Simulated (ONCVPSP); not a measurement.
# Pseudopotential generation for O (Z = 8): ONCV, LDA (Perdew-Wang 92), scalar-relativistic.

O, optimised norm-conserving Vanderbilt (ONCV), made with ONCVPSP 4.0.1 (LDA (Perdew-Wang 92), scalar-relativistic). Core [He], reference 2s2 2p4. Waves: 2s: rc 0.75 bohr, ncon 4, nbas 9, qcut 9 1/bohr, 3 projectors, debl 3.5 Ha; 2p: rc 1.95 bohr, ncon 5, nbas 9, qcut 6.8 1/bohr, 2 projectors, debl 1.8 Ha; d scattering state at 0.43 Ha: rc 2.22 bohr, ncon 4, nbas 7, qcut 5.7 1/bohr, 1 projector. Local part: polynomial inside 0.70 bohr (lpopt 1, dvloc0 6 Ha). Core correction: none.

All-electron outer shells of the reference configuration (LDA (PZ), scalar-relativistic, ld1.x):

```tsv
shell	level (eV)	outermost node (bohr)	outermost maximum (bohr)
1s	-510.89	–	0.13
2s	-23.75	0.28	0.88
2p	-9.20	–	0.82
```

Task: Estimate the cutoffs (Ha) at which the residual kinetic energy of the hardest occupied pseudo-wave falls to 1 and 0.1 mHa per electron.

Result: 40 Ha and 149 Ha.

Task: What does a ghost test show?

Result: Ghosts flagged at negative energy: s at -378.4 eV; GHOST(+) flags only above 600 eV. A true bound ghost makes a file unfit for plane-wave use.

Task: Which valence shell sets the plane-wave cutoff?

Result: 2s: 40 Ha for 1 mHa per electron, against 19 Ha for 2p.

Task: Tests: 2s2 2p3; 2s2 2p2; 2s2 2p1; 2s0 2p6. Which has the largest error in its energy relative to the reference configuration, and how large is it?

Result: 2s2 2p1, with +2234 meV (all-electron minus pseudo) on +104.27 eV.

The ONCVPSP run behind this needed 3 s (wall time) on one thread (processor not recorded).
